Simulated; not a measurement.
Isolated molecules relaxed with PBE0-D4/def2-TZVP; ΔE leaves out vibrations. CCSD(T)/CBS adds triple-zeta CCSD(T) − MP2 to the extrapolated MP2 energy (def2 sets, frozen cores). Functionals use def2-TZVPP. B3LYP here is the variant with VWN-RPA as its local correlation; programs differ in this. HSE06 is defined as in plane-wave codes. For Br outer-core shells are correlated without core-valence functions, which leaves a few kJ/mol of doubt a bond. Scalar relativity is left out up to krypton. One conformer a species, not always the lowest.

Reaction (redistribution): `CCB(F)Cl` + `[SH][AlH][Br]` → `CCB(S)Cl` + `[F][AlH][Br]`

`CCB(F)Cl`:

Z-matrix (Å, degrees):
```
C
C 1 1.524
H 1 1.092 2 111.3
H 1 1.092 2 111.4 3 120.2
H 1 1.092 2 111.4 3 -120.2
B 2 1.557 1 115.5 3 -180.0
H 2 1.098 1 111.1 3 -57.4
H 2 1.098 1 111.1 3 57.5
Cl 6 1.761 2 121.6 1 -179.9
F 6 1.319 2 122.0 1 0.2
```

`[SH][AlH][Br]`:

```xyz
5

S    -0.056    0.949   -1.422
Al   -0.034   -0.637    0.059
Br    0.173   -0.088    2.234
H     0.075    1.915   -0.495
H    -0.158   -2.139   -0.377
```

`CCB(S)Cl`:

```xyz
11

C     0.911    0.361   -1.139
C    -0.158   -0.364   -0.327
B    -0.208   -0.027    1.200
S    -1.702    0.008    2.188
Cl    1.277    0.298    2.095
H     1.907    0.181   -0.732
H     0.907    0.029   -2.180
H     0.746    1.441   -1.135
H     0.022   -1.449   -0.379
H    -1.145   -0.217   -0.777
H    -2.557   -0.260    1.186
```

`[F][AlH][Br]`:

Cartesian coordinates in Å:
```
F 1.365 -0.805 0.591
Al 0.082 0.094 0.103
Br -1.341 -0.830 -1.355
H -0.106 1.542 0.660
```

Task: Is it downhill or uphill in electronic energy at CCSD(T)/CBS, and by how much? (Best estimate.)

Result: Computed: Downhill: ΔE = -0.04 eV.

Task: What do these levels give: PBE-D4, revPBE-D4, BLYP-D4, PBE0-D4, HSE06-D4, revPBE, B3LYP, HF/def2-SVP, HF/def2-TZVPP, MP2/def2-TZVPP, HF/def2-QZVPP, HF/CBS(def2)? (An estimate is asked.)

Result: the program gave: PBE-D4 0.01, revPBE-D4 -0.03, BLYP-D4 -0.04, PBE0-D4 0.05, HSE06-D4 0.05, revPBE 0.05, B3LYP 0.05, HF/def2-SVP 0.25, HF/def2-TZVPP 0.18, MP2/def2-TZVPP -0.07, HF/def2-QZVPP 0.16, HF/CBS(def2) 0.16 eV.

Largest T1 diagnostic among the species: 0.012.

Leaving LDA and LC-ωPBE aside and taking each functional with its dispersion term where it has one, the values, not all of them listed here, spread over 0.10 eV, from BLYP-D4 to r2SCAN0-D4. At CCSD(T), def2-SVP lies +0.10 eV from the extrapolated value and def2-TZVPP +0.04 eV.

Wall-clock times of runs on species here (4 to 11 atoms): BLYP-D4/def2-TZVPP single point (4 runs), 0.45 to 2.3 s each on 2 to 4 threads; HSE06-D4/def2-TZVPP single point (2 runs), 0.75 to 2.1 s each on 2 threads; PBE0-D4/def2-TZVPP single point (4 runs), 0.6 to 3.6 s each on 2 to 4 threads; r2SCAN0-D4/def2-TZVPP single point (4 runs), 1.1 to 6 s each on 2 to 4 threads; PBE0-D4/def2-TZVP relaxation (4 runs), 4.5 to 33 s each on 2 to 4 threads; PBE0-D4/def2-TZVP vibrational analysis (4 runs), 14 s to 2.8 min each on 2 to 4 threads. They ran on Arm Neoverse V1 or Arm Neoverse V2 (where recorded). Some hosts were shared, so the times are rough. The program was a development build.
